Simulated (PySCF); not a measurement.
NICS in rings of unrelated molecules.

NICS = −σ at a ghost point: NICS(0) at the centroid of the ring atoms, NICS(1) 1 Å to either side along the normal of their mean plane, zz for the tensor component along that normal. Level: GIAO PBE0/pcSseg-1 (PySCF, non-relativistic, gas phase) on the GFN2-xTB geometries, one conformer each. Atom numbers follow the mapped SMILES.

Question: Order these rings by mean NICS(1)zz, lowest (most negative) first (ppm).
A. ring C4–S5–C6–C7–C8 in `[O:1]=[C:2]([Cl:3])[c:4]1[s:5][cH:6][cH:7][c:8]1[Cl:9]`
B. ring N4–C5–P6–C7–C8 in `[CH3:1][CH:2]([CH3:3])[n:4]1[cH:5][p:6][cH:7][c:8]1[Cl:9]`
C. ring N4–N5–C6–P7–C8 in `[CH:1]#[C:2][CH2:3][n:4]1[n:5][cH:6][p:7][c:8]1[CH3:9]`
D. ring C3–C4–C5–C7–C8 in `[CH2:1]=[CH:2][C:3]1=[CH:4][C@@H:5]([F:6])[CH2:7][C:8]1=[CH2:9]`
E. ring C5–C6–C7 in `[F:1][C:2]([F:3])([F:4])[C@@H:5]1[CH2:6][C@H:7]1[SiH3:8]`
F. ring C2–C3–C4–C5–C8 in `[CH2:1]=[C:2]1[CH:3]=[CH:4][C:5]([CH2:6][CH3:7])=[C:8]1[F:9]`
G. ring C3–Si4–C5–C6–C7–Si8 in `[CH3:1][NH:2][C@H:3]1[SiH2:4][CH:5]=[CH:6][CH2:7][SiH2:8]1`

Answer: C (-28.6), B (-25.8), E (-24.4), A (-22.1), D (-2.7), F (1.1), G (3.1).

```csv
SMILES,ring,NICS(0),NICS(1),NICS(1)zz,HOMA,rms pucker (Å),ring atoms with four or more neighbours
C#CCn1ncpc1C,5-membered ring with 2 N and P; formal bonds all aromatic,-12.3,-12.2,-28.6,0.86,0.00,0
CC(C)n1cpcc1Cl,5-membered ring with N and P; formal bonds all aromatic,-12.9,-10.7,-25.8,0.85,0.00,0
FC(F)(F)[C@@H]1C[C@H]1[SiH3],3-membered carbocycle; formal bonds all single,-45.2,-9.0,-24.4,–,0.00,3
O=C(Cl)c1sccc1Cl,5-membered ring with S; formal bonds all aromatic,-11.8,-10.3,-22.1,0.87,0.00,0
C=CC1=C[C@@H](F)CC1=C,"5-membered carbocycle; formal bonds 1 double, 4 single",-1.2,-3.8,-2.7,–,0.07,2
C=C1C=CC(CC)=C1F,"5-membered carbocycle; formal bonds 2 double, 3 single",-0.3,-2.4,1.1,-0.07,0.00,0
CN[C@H]1[SiH2]C=CC[SiH2]1,"6-membered ring with 2 Si; formal bonds 1 double, 5 single",-1.1,-1.9,3.1,–,0.24,4
```

NICS(0) gives another order. The isotropic NICS(1) gives another order. Over the 4 rings with a HOMA value its correlation coefficient with NICS(1)zz is -0.98. HOMA uses Krygowski's 1993 parameters; it is left out where a ring has a four-coordinate atom, a triple bond, no multiple bond or a kind of bond without parameters. NICS(1) and NICS(1)zz are means over the two faces.

Time and hardware: 7 timed runs behind this (PBE0/pcSseg-1 NMR shielding; inputs of 11 to 21 atoms) took 30 s to 2.1 min of wall time each (median 47 s), on one thread of various Arm Neoverse and Intel Xeon processors (where recorded). Some machines were shared, so the times are rough.
